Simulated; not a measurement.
Geometry optimisation, RKS B3LYP-D4/def2-SVP.

Input file:

```yaml
crystal:
  periodic: [false, false, false]
  atoms:
    - { symbol: C, position_ang: [0.158, 1.2145, -1.7584] }
    - { symbol: C, position_ang: [0.1123, 0.8525, -0.6356] }
    - { symbol: B, position_ang: [0.0915, 0.3414, 0.7963] }
    - { symbol: P, position_ang: [0.4417, -1.5298, 1.1697] }
    - { symbol: H, position_ang: [0.1058, 1.607, -2.7849] }
    - { symbol: H, position_ang: [0.0312, 1.1191, 1.705] }
    - { symbol: H, position_ang: [0.8086, -1.28088, 2.55933] }
    - { symbol: H, position_ang: [1.84172, -1.36459, 0.70501] }
basis:
  gaussian: { orbitals: def2-SVP }
hamiltonian:
  xc: b3lyp
  dispersion: d4
relax:
  f_tol: 0.015
  max_steps: 40
```

Command:

```bash
$ dft run input.yaml --threads 1 --pin off --max-ram 2048MiB --backend cpu --events-out ev --progress --plain --runs-dir out
```

Q: Where does it end, and by what steps?

A: It converged. After 7 steps the energy has fallen by 0.327 eV; H8 moved furthest, 0.44 Å.

```csv
step,energy less start (eV),largest force component (eV/Å),accepted
0,0.0000,5.272,yes
1,-0.1119,1.580,yes
2,-0.2520,0.558,yes
3,-0.3124,0.162,yes
4,-0.3258,0.160,yes
5,-0.3208,0.449,no
6,-0.3269,0.028,yes
7,-0.3273,0.009,yes
```

```xyz
8
Properties=species:S:1:pos:R:3
C 0.198 1.248 -1.755
C 0.137 0.874 -0.594
B 0.087 0.402 0.840
P 0.496 -1.383 1.304
H 0.249 1.583 -2.774
H -0.355 1.118 1.703
H 1.160 -1.207 2.548
H 1.619 -1.676 0.484
```

Run time: 25 s on 1 CPU thread of a shared host.
